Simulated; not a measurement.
Values are calculated unless marked as measured or tabulated.
The europium ion Eu25+, 38 electrons, occupied as [Kr] 4d2 (the NIST ground configuration).

Code: a radial shooting solver on a logarithmic mesh with Libxc functionals. Model: Dirac Kohn-Sham, AM05, spin-unpolarised, spherical densities, point nucleus; open shells are shared between the two j in proportion to 2j + 1.

Energy parts (hartree):
part                       energy
total                 -10558.5172
kinetic                11506.8983
electron-nucleus      -24770.1248
Hartree                 2910.7078
exchange-correlation    -205.9986

Orbitals (lengths in bohr, moments of r in powers of bohr):
orbital,occ.,eigenvalue (hartree),<1/r>
1s1/2,2,-1803.690,70.20
2s1/2,2,-320.7531,16.72
2p1/2,2,-305.8983,16.70
2p3/2,4,-282.1031,14.82
3s1/2,2,-92.61618,6.132
3p1/2,2,-86.24900,6.050
3p3/2,4,-81.31074,5.577
3d3/2,4,-70.38415,5.456
3d5/2,6,-69.30065,5.338
4s1/2,2,-38.29623,2.792
4p1/2,2,-35.71529,2.718
4p3/2,4,-34.33934,2.568
4d3/2,0.8,-30.06385,2.437
4d5/2,1.2,-29.77732,2.402
4f5/2,0,-24.75389,2.177
4f7/2,0,-24.68883,2.166
5s1/2,0,-20.61700,1.548
5p1/2,0,-19.46301,1.506
5p3/2,0,-18.91958,1.443
5d3/2,0,-17.02814,1.372
5d5/2,0,-16.91193,1.357

The highest occupied level is 4d5/2 at -810.28 eV. The density falls to 0.001 e/bohr^3 at r = 1.37 bohr. Summed over all electrons, <r^2> = 4.487 bohr^2, which gives a Langevin (diamagnetic) susceptibility term of -3.55 x 10^-6 cm^3/mol. For comparison, the ionisation energy in NIST's Atomic Spectra Database is 838 eV (theoretical). In exact Kohn-Sham theory the highest level is minus the ionisation energy, but local and semilocal functionals leave it too shallow, through self-interaction and a potential that decays too fast; potentials with the right tail come closer.

Beside tabulated values, note that spin-unpolarised runs miss the spin-polarisation part of the exchange energy of open shells.

The calculation behind this needed 0.15 s of wall time on one thread (processor not recorded).
